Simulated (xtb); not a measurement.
Intended: C$_{2}$H$_{6}$Se$_{2}$, charge +1, doublet, at a GFN2-xTB geometry (a state made from the parent by changing its charge; the spin is typed, not shown lowest), xtb with GFN2-xTB with ALPB(water).

xtb was given this input:
```
$ xtb mol.xyz --gfn 2 --chrg 1 --uhf 1 --alpb water --json

# file mol.xyz
11

C     2.37756054   -0.21641952   -0.30834299
Se    0.82015415    0.55889952    0.56367525
Se   -0.82015415   -0.55889952   -0.56367525
C    -2.37756054    0.21641952    0.30834299
H     3.25672753    0.23884258    0.14375428
H     2.35814649    0.00575373   -1.37307200
H     2.39915285   -1.29187213   -0.14610500
H    -3.25672753   -0.23884258   -0.14375428
H    -2.39915285    1.29187213    0.14610500
H    -2.35814649   -0.00575373    1.37307200
```

It wrote (shortened):

```
########################################################################
[ERROR] Program stopped due to fatal error
-2- reading geometry input 'mol.xyz' failed
-1- Error: Atom number missmatch in xyz file
 --> mol.xyz:1:1-2
  |
1 | 11
  | ^^ found 10 atoms in input
  |
########################################################################
```

Problem. Diagnose this run.

Solution. The first line of the XYZ file counts one atom too many. The program stops before any SCF cycle: `-1- Error: Atom number missmatch in xyz file`. Mend: give the true count.
```diff
 # file mol.xyz
-11
+10
```
The mended run converges to -13.32935 Eh.
